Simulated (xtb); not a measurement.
C₃H₉O₂Si, charge -1, singlet, geometry from GFN2-xTB (a state made from the parent by changing its charge). Base run: GFN2-xTB in xtb 6.7.1.

Geometry (Å):
```xyz
15

C      2.2545     0.0512    -0.1738
O      1.0776    -0.5916    -0.4635
Si    -0.3550     0.0319     0.2241
C     -0.9410     1.3448    -1.0680
C     -1.5133    -1.4571    -0.1044
O     -0.2180     0.5441     1.6710
H      2.2859     0.3657     0.8754
H      3.0994    -0.6235    -0.3703
H      2.3848     0.9536    -0.7931
H     -1.9532     1.6752    -0.8442
H     -0.9343     0.9744    -2.0913
H     -0.3017     2.2259    -1.0341
H     -1.3046    -2.2670     0.5890
H     -2.5435    -1.1488     0.0595
H     -1.4406    -1.8558    -1.1121
```
Charge -1, spin multiplicity 1.
All else is at xtb's defaults.
Base energy -21.16366 Eh.

Variants of this job, named by their change:

| change | ΔE vs base (mEh) | HOMO-LUMO gap (eV) | SCF cycles |
|---|---|---|---|
| base | 0.000 | 8.00 | 13 |
| etemp = 3000 | 0.000 | 8.00 | 13 |
| alpb = dmf | -82.119 | 7.99 | 13 |

ALPB and GBSA are two models with their own fitted parameters for each solvent, which aren't always the measured dielectric constant.
